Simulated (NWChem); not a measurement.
System: CH7BO; SMILES of its parts BC.O

```xyz
10

B      0.7313     0.1552     0.0116
H      1.4083    -0.0249    -0.9707
H      1.3034    -0.0359     1.0635
C     -0.3237     1.3500    -0.0283
H     -1.0246     1.3630     0.8210
H     -0.9163     1.3811    -0.9521
H      0.2267     2.3006     0.0244
O     -0.2783    -1.3105    -0.0764
H     -0.8240    -1.3185     0.7295
H      0.3387    -2.0578     0.0078
```
Atoms are numbered in this order, from 1.

Geometry: optimised at B3LYP/6-31G* (spherical d).

Q: List the 4 lowest vertical singlet excitations from PBE0/6-31+G* (spherical d), full TDDFT (NWChem).

A: 
```
state  energy (eV)  oscillator strength  leading excitation (squared amplitude)
-----  -----------  -------------------  --------------------------------------
S1            5.96                0.004                      HOMO → LUMO (0.99)
S2            6.42                0.004                    HOMO−1 → LUMO (0.99)
S3            7.33                0.001                    HOMO → LUMO+1 (0.98)
S4            7.71                0.088                  HOMO−1 → LUMO+1 (0.98)
```
